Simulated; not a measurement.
An input meant for Au(NCMe)(SH) (C2H4AuNS) (charge 0, singlet; with a point charge).

```yaml
crystal:
  periodic: [false, false, false]
  atoms:
    - {symbol: Au, position_ang: [0.097365, 0.049126, -2.238948]}
    - {symbol: N, position_ang: [0.118738, 0.048236, -0.227581]}
    - {symbol: C, position_ang: [0.128229, 0.050235, 0.941705]}
    - {symbol: C, position_ang: [0.145122, 0.057198, 2.391996]}
    - {symbol: H, position_ang: [1.054807, 0.573562, 2.759252]}
    - {symbol: H, position_ang: [0.143985, -0.980126, 2.783684]}
    - {symbol: H, position_ang: [-0.745812, 0.587265, 2.785245]}
    - {symbol: S, position_ang: [0.146071, 0.086267, -4.511850]}
    - {symbol: H, position_ang: [-1.088517, -0.471763, -4.683512]}
basis:
  gaussian: {orbitals: def2-mTZVPP, fitting: {mean_field: def2-universal-jkfit}, final_grid: {core_spheres: 8, valence_spheres: 7, degree: 23}, point_charges: [{charge: 1.00, position_ang: [4.045, 0.410, -0.924]}]}
hamiltonian: {xc: {name: HF}}
correlation: {method: mp2, frozen_orbitals: {Au: 9}}
scf: {lower_state_search: light}
```

```sh
$ dft run in.yaml --threads 4 --pin off --events-out ev --progress --plain --max-ram 3916MiB
```

Q: Predict how the program answers.

A: The program refused the input. Frozen orbitals are typed for one element alone, and the program wants a count for each (the count typed has to fit that element's core, too).
```
Functional definition: HF
Error: "frozen_orbitals" has no count for N
```

Time and hardware: the run behind this (9 atoms in its input) lasted 0.05 s of wall time on 4 threads of Intel Xeon Platinum 8581C. The host was shared with other jobs. The program was a development build.
